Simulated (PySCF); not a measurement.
H₂P, charge +1, singlet, at a GFN2-xTB geometry (a state made from the parent by changing its charge). Base run: R2SCAN/aug-cc-pVDZ (PySCF).

The PySCF input:
```python
from pyscf import gto, scf, dft

mol = gto.M(
    atom='''
P     0.00298876   -0.00086836    0.11361593
H    -0.02221062    1.04462925   -0.84419066
H    -0.02262082   -1.03160389   -0.86004835
''',
    basis='aug-cc-pvdz',
    charge=1,
    verbose=4,
)

mf = dft.RKS(mol)
mf.xc = 'r2scan'
mf.kernel()
mf.analyze()
```

The base run was repeated with changes; each row names its change, and settings that it needs were set with it.

```tsv
change	E (Eh)	HOMO (eV)	HOMO-LUMO gap (eV)	core-seconds (rough)
base	-342.10219	-15.87	2.24	1
functional = pw91,pw91	(withheld)	(withheld)	(withheld)	0.9
functional = bhandhlyp	-342.14307	-17.98	6.52	1.0
functional = tpss	-342.16405	-15.78	2.05	2
functional = b3lyp	(withheld)	-16.65	3.68	1
functional = scan	-342.15591	-15.88	2.24	2
functional = revpbe	(withheld)	(withheld)	(withheld)	1
functional = blyp; dispersion = d4	-342.13967	-15.50	1.77	1
functional = blyp	-342.13894	-15.50	1.77	0.8
functional = blyp; dispersion = d3bjm	-342.14182	-15.50	1.77	0.9
functional = b3lyp; dispersion = d3bjm	-342.16360	-16.65	3.68	1.0
functional = mn15	(withheld)	(withheld)	(withheld)	1
functional = wb97m_v	-342.11472	-19.08	8.74	30
```

**Question.** Fill in the missing entries.

**Answer.** 
- functional = pw91,pw91, E (Eh): -342.11903
- functional = pw91,pw91, HOMO (eV): -15.66
- functional = pw91,pw91, HOMO-LUMO gap (eV): 1.73
- functional = b3lyp, E (Eh): -342.16149
- functional = revpbe, E (Eh): -342.07588
- functional = revpbe, HOMO (eV): -15.60
- functional = revpbe, HOMO-LUMO gap (eV): 1.81
- functional = mn15, E (Eh): -341.99680
- functional = mn15, HOMO (eV): -17.49
- functional = mn15, HOMO-LUMO gap (eV): 5.37

Total energies compare only within one method and basis.
